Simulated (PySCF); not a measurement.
Molecule: `InChI=1S/C4H3NO3/c6-5(7)4-2-1-3-8-4/h1-3H`.

Geometry (Å), atoms numbered from 1 in this order:
```xyz
11

O     2.4983   -0.6947   -0.4758
N     1.9594    0.2537    0.0460
O     2.5091    1.1963    0.5775
C     0.5287    0.2889    0.0474
C    -0.3314    1.2239    0.5479
C    -1.6282    0.7179    0.2531
C    -1.4301   -0.4709   -0.3958
O    -0.1189   -0.7329   -0.5217
H    -0.0482    2.1418    1.0548
H    -2.5862    1.1745    0.4905
H    -2.1064   -1.2134   -0.8110
```

Geometry PBE0-D3(BJ)/def2-SVP throughout; GIAO in PySCF, gas phase, one conformer, non-relativistic; equivalent atoms averaged; basis pcSseg-1.

For orientation, wB97X-D gives these shifts δ (against H2O, NH3, TMS at the same level): O1/O3 622.1, O8 296.6, N2 384.7, C4 159.6, C7 149.5, C6 118.9, H9 7.46, H11 7.41, H10 6.72 ppm.

A run gave: O1/O3 565.0, O8 292.3, N2 344.7, C4 150.0, C7 138.0, C6 109.7, H9 7.11, H11 7.27, H10 6.54 ppm (shifts δ (against H2O, NH3, TMS at the same level)).

**Question.** Which functional was used in that run?
A. B97-2
B. B97-D
C. KT2
D. LC-wPBE
E. LDA

**Answer.** C. O1/O3 tells them apart best: KT2 gives 565.0, B97-D gives 584.3, B97-2 gives 604.0, LC-wPBE gives 623.7, LDA gives 614.1 ppm.

Wall time of the runs with 11 atoms in the input: B97-2/pcSseg-1 NMR shielding, 17 s; LDA/pcSseg-1 NMR shielding, 18 s; wB97X-D/pcSseg-1 NMR shielding, 21 s; KT2/pcSseg-1 NMR shielding, 26 s; B97-D/pcSseg-1 NMR shielding, 27 s; LC-wPBE/pcSseg-1 NMR shielding, 29 s. They ran on one thread of Intel Xeon Platinum 8488C. This isn't a like-for-like benchmark. The hosts were shared, so the times are rough.
